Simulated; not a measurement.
Reaction (atomization): `O[CH]1[CH2][Al]1[Cl]` → Al• + 2 C• + Cl• + 4 H• + O•

Calculated with an electronic-structure code (gas phase, PBE0-D4/def2-TZVP geometries, no zero-point term in ΔE). CCSD(T)/CBS adds triple-zeta CCSD(T) − MP2 to the extrapolated MP2 energy (def2 sets, frozen cores). This one scheme is used for every species, atoms too. DFT in def2-TZVPP. B3LYP here is the variant with VWN-RPA as its local correlation; programs differ in this. No spin–orbit coupling; open shells (•) take unrestricted orbitals. Spin–orbit coupling would lower the free atoms: a little for Al, C, Cl, O. One conformer a species, not always the lowest.

```
             level  ΔE (kJ/mol)  difference from CCSD(T)/CBS
            PBE-D4       3323.3                         89.3
         r2SCAN-D4       3258.2                         24.2
           PBE0-D4       3248.0                         14.0
           ωB97X-V       3237.0                          3.0
           ωB97M-V       3244.5                         10.5
            B2PLYP       3185.1                        -48.9
               PBE       3306.0                         72.0
            r2SCAN       3254.0                         20.0
             B3LYP       3179.5                        -54.5
     HF/def2-TZVPP       2264.2                       -969.8
    MP2/def2-TZVPP       3229.4                         -4.6
CCSD(T)/def2-TZVPP       3137.1                        -96.9
     HF/def2-QZVPP       2268.5                       -965.5
    MP2/def2-QZVPP       3286.6                         52.6
      HF/CBS(def2)       2269.1                       -964.9
    CCSD/CBS(def2)       3171.5                        -62.5
       CCSD(T)/CBS       3234.0                            0
```

Largest T1 diagnostic among the species: 0.018.

In def2-TZVPP, CCSD(T) changes the Hartree–Fock value by +872.8 kJ/mol (the triples alone add +62.5 kJ/mol) and MP2 changes it by +965.2 kJ/mol; breaking electron pairs costs correlation energy, which Hartree–Fock lacks. From PBE to PBE0 (25 % exact exchange), in def2-TZVPP and without D4, ΔE moves by −72.6 kJ/mol: exact exchange takes away binding that semilocal exchange gives to molecules. The D4 term adds +28.0 kJ/mol with B3LYP and +14.7 kJ/mol with PBE0; it sums over pairs of atoms, weighted by their polarisabilities, and B3LYP, whose exchange is more repulsive, gets the larger term.

For atomizations the MP2-based limit and the directly extrapolated one differ by several kJ/mol either way, and by 10 to 25 for some Ge, Se and Sn compounds, so smaller differences from it don't rank the levels.

Wall-clock times of runs on species here (9 atoms): PBE-D4/def2-TZVPP single point, 2.4 s; PBE0-D4/def2-TZVPP single point, 2.8 s; wB97X-V/def2-TZVPP single point, 7 s; wB97M-V/def2-TZVPP single point, 11 s; PBE0-D4/def2-TZVP relaxation, 42 s; CCSD(T)/def2-TZVPP single point, 95 s. They ran on 4 threads of Arm Neoverse V1. The hosts were shared, and the program was a development build.
